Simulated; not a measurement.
Program: an electronic-structure code. Geometries: PBE0-D4/def2-TZVP. ΔE: electronic, gas phase. CCSD(T)/CBS adds triple-zeta CCSD(T) − MP2 to the extrapolated MP2 energy (def2 sets, frozen cores). This one scheme is used for every species. Functionals use def2-TZVPP. B3LYP here is the variant with VWN-RPA as its local correlation; programs differ in this. Each species was taken in one conformer, which may not be the lowest. Close contacts that the SMILES don't draw, and that count in the energies: S···B 2.17 Å in `BC=S`.

`B/C=C(/B)N` + `N=CC=S` → `BC=S` + `BC=C(N)C=N`  (formal exchange of groups at a B–C bond)

| level | ΔE (kcal/mol) | difference from CCSD(T)/CBS |
| --- | --- | --- |
| PBE-D4 | -6.1 | -3.4 |
| r2SCAN-D4 | -5.7 | -3.0 |
| PBE0-D4 | -5.1 | -2.4 |
| B3LYP-D4 | -2.0 | 0.7 |
| ωB97X-V | -3.1 | -0.4 |
| B2PLYP | -2.3 | 0.4 |
| r2SCAN | -5.7 | -3.0 |
| PBE0 | -5.0 | -2.3 |
| HF/def2-TZVPP | 2.8 | 5.5 |
| MP2/def2-TZVPP | -3.3 | -0.6 |
| SCS-MP2/def2-TZVPP | -1.5 | 1.2 |
| HF/def2-QZVPP | 2.7 | 5.4 |
| SCS-MP2/def2-QZVPP | -1.6 | 1.1 |
| HF/CBS(def2) | 2.7 | 5.4 |
| MP2/CBS(def2) | -3.5 | -0.8 |
| CCSD/CBS(def2) | -1.8 | 0.9 |
| CCSD(T)/CBS | -2.7 | 0 |

Largest T1 diagnostic among the species: 0.021, so the coupled-cluster value is less sure than usual.

From PBE to PBE0 (25 % exact exchange), in def2-TZVPP and without D4, ΔE moves by +1.0 kcal/mol. In def2-TZVPP, CCSD(T) changes the Hartree–Fock value by −5.3 kcal/mol (the triples alone add −0.9 kcal/mol) and MP2 changes it by −6.1 kcal/mol.

CCSD(T)/CBS has its own doubt, a few kJ/mol and more with outer-core shells, so smaller differences from it don't rank the levels.

Wall-clock times of runs on species here (6 to 13 atoms): PBE-D4/def2-TZVPP single point (4 runs), 0.8 to 2.9 s each on 2 to 4 threads; r2SCAN-D4/def2-TZVPP single point (4 runs), 1.4 to 5 s each on 2 to 4 threads; PBE0-D4/def2-TZVP relaxation (4 runs), 7.5 to 59 s each on 2 to 4 threads; CCSD(T)/def2-QZVPP single point, 3.9 min on 2 threads. They ran on various Arm Neoverse and Intel Xeon processors. The hosts were shared with other jobs. The program was a development build.
